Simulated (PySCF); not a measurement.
Input for PySCF:
```python
from pyscf import gto, scf, dft

mol = gto.M(
    atom='''
C    -0.17354329    1.24415491   -0.15933187
C     1.06367530    0.54031798    0.42435446
C     0.81255235   -0.91608096    0.05424793
O    -0.53703760   -1.07661452   -0.15989436
C    -1.20717736    0.12496501   -0.17174122
H    -0.48637784    2.10354056    0.42796667
H     0.01051107    1.58739492   -1.18036552
H     1.99710065    0.92504830    0.02182691
H     1.10209841    0.64308487    1.51162721
H     1.14579578   -1.66731876    0.79117889
H     1.34548015   -1.21940674   -0.87276493
H    -1.87761105    0.15262882    0.71433145
H    -1.91373835    0.12780251   -1.01982151
''',
    basis='6-31g*',
    charge=1,
    spin=1,
    verbose=3,
)

mf = dft.UKS(mol)
mf.xc = 'camb3lyp'
mf = mf.density_fit(auxbasis='def2-universal-jkfit')
mf.kernel()
```

### Question
Give the total energy at the level DF-CAMB3LYP/6-31G* (PySCF).

### Answer
-231.9853 Eh

### Question
Give the nuclear repulsion energy at the level DF-CAMB3LYP/6-31G*.

### Answer
192.2811 Eh

### Question
Give the Mulliken (on the basis functions themselves) charges in atom order at the level DF-CAMB3LYP/6-31G*.

### Answer
C1 -0.34, C2 -0.34, C3 -0.14, O4 -0.14, C5 -0.14, H6 0.24, H7 0.22, H8 0.24, H9 0.22, H10 0.29, H11 0.30, H12 0.30, H13 0.29

These values belong to the state on which the SCF converged, which isn't shown to be the lowest.
